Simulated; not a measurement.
Reactions of `[GeH3][GeH2][SiH2][GeH2][GeH3]`.

Computed with an electronic-structure code on PBE0-D4/def2-TZVP structures; ΔE is electronic, products minus reactants. CCSD(T)/CBS is the MP2 limit (def2-TZVPP, def2-QZVPP) plus CCSD(T) − MP2 in def2-TZVPP, frozen cores. This one scheme is used for every species. For Ge, Se outer-core shells are correlated without core-valence functions, which leaves a few kJ/mol of doubt a bond. Scalar relativity is left out up to krypton. Each species was taken in one conformer, which may not be the lowest.

(1) Order these by ΔE at CCSD(T)/CBS, lowest first. (Best estimate.)
A. `[GeH3][GeH2][SiH2][GeH2][GeH3]` + H₂Se → `[GeH3][SeH]` + `[GeH3][SiH2][GeH2][GeH3]`
B. `[GeH3][GeH2][SiH2][GeH2][GeH3]` + `Cl[SiH2][SiH2][GeH3]` → `[Cl][GeH2][GeH3]` + `[GeH3][SiH2][SiH2][SiH2][GeH2][GeH3]`
C. `[GeH3][GeH2][SiH2][GeH2][GeH3]` → `[GeH3][GeH2][GeH2][GeH3]` + `[SiH2]`
D. `[GeH3][GeH2][SiH2][GeH2][GeH3]` + `NC[SiH3]` → `NC[SiH2][GeH3]` + `[GeH3][SiH2][GeH2][GeH3]`
E. `[GeH3][GeH2][SiH2][GeH2][GeH3]` + `[SiH3][GeH2][SiH2][GeH2][SiH2][GeH3]` → `[GeH3][SiH2][GeH2][SiH2][GeH2][GeH3]` + `[SiH3][GeH2][SiH2][GeH2][GeH3]`

Largest T1 diagnostic: 0.014, for `[SiH2]`.

## Answers

(1) A (-3.2 kcal/mol), E (0.0 kcal/mol), D (+5.6 kcal/mol), B (+8.5 kcal/mol), C (+59.6 kcal/mol).

Wall-clock times of runs on species here: PBE0-D4/def2-TZVP vibrational analysis (7 runs), 0.9 s to 5.2 min each. They ran on 2 to 4 threads of various AMD EPYC and Arm Neoverse processors (where recorded), plus one NVIDIA H100 GPU for 2 of the runs. Some shared hosts and GPUs; development build.
